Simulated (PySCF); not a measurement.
A survey of ²⁹Si NMR shifts

Theoretical values (PySCF 2.14): coordinates at the GFN2-xTB level, NMR shieldings at PBE0/pcSseg-1/GIAO. No solvent model, equivalent nuclei averaged, single conformer, non-relativistic Hamiltonian.

Shieldings were converted by a linear fit to measured shifts: ²⁹Si: δ = 279.94 − 0.822σ (rms 8.9 ppm, 72 shifts, 25.8 ppm with the 6 outliers that the fit left out vs TMS, solution or neat liquid). Occasional misses reach two or three times the rms, and more in compound classes unlike the fitted ones.

Q: Give the ²⁹Si shifts of `C=C(C#N)C[SiH2][SiH2][SiH2]Cl`, `CCC/C([SiH3])=C\[SiH3]`, `FC(F)(F)OC([SiH3])[SiH3]`, `C=C([SiH3])[Si](C)(C)C`, `C[Si@H]([SiH3])[SiH2]CCl`, `FC[C@H]1C=C1[SiH2]CCl`.

A: 
| compound | environment | δ (ppm) |
| --- | --- | --- |
| [CH2:1]=[C:2]([C:3]#[N:4])[CH2:5][SiH2:6][SiH2:7][SiH2:8][Cl:9] | Si8: silicon bonded to Cl, Si, 2 H | -26.3 |
| [CH2:1]=[C:2]([C:3]#[N:4])[CH2:5][SiH2:6][SiH2:7][SiH2:8][Cl:9] | Si6: silicon bonded to C, Si, 2 H | -58.5 |
| [CH2:1]=[C:2]([C:3]#[N:4])[CH2:5][SiH2:6][SiH2:7][SiH2:8][Cl:9] | Si7: silicon bonded to 2 Si, 2 H | -110.2 |
| [CH3:1][CH2:2][CH2:3]/[C:4]([SiH3:5])=[CH:6]\[SiH3:7] | Si5: silicon bonded to C, 3 H | -66.5 |
| [CH3:1][CH2:2][CH2:3]/[C:4]([SiH3:5])=[CH:6]\[SiH3:7] | Si7: silicon bonded to C, 3 H | -81.8 |
| FC(F)(F)OC([SiH3])[SiH3] | silicon bonded to C, 3 H (×2) | -63.3 |
| [CH2:1]=[C:2]([SiH3:3])[Si:4]([CH3:5])([CH3:6])[CH3:7] | Si4: silicon bonded to 4 C | -8.9 |
| [CH2:1]=[C:2]([SiH3:3])[Si:4]([CH3:5])([CH3:6])[CH3:7] | Si3: silicon bonded to C, 3 H | -63.1 |
| [CH3:1][Si@H:2]([SiH3:3])[SiH2:4][CH2:5][Cl:6] | Si4: silicon bonded to C, Si, 2 H | -59.7 |
| [CH3:1][Si@H:2]([SiH3:3])[SiH2:4][CH2:5][Cl:6] | Si2: silicon bonded to C, 2 Si, H | -78.4 |
| [CH3:1][Si@H:2]([SiH3:3])[SiH2:4][CH2:5][Cl:6] | Si3: silicon bonded to Si, 3 H | -100.6 |
| FC[C@H]1C=C1[SiH2]CCl | silicon bonded to 2 C, 2 H | -50.4 |

Time and hardware: 6 timed runs behind this (PBE0/pcSseg-1 NMR shielding; inputs of 15 to 21 atoms) needed 32 s to 1.7 min of wall time each (median 61 s), on one thread of Arm Neoverse N1 or Intel Xeon Platinum 8488C. The hosts were shared, so the times are rough.
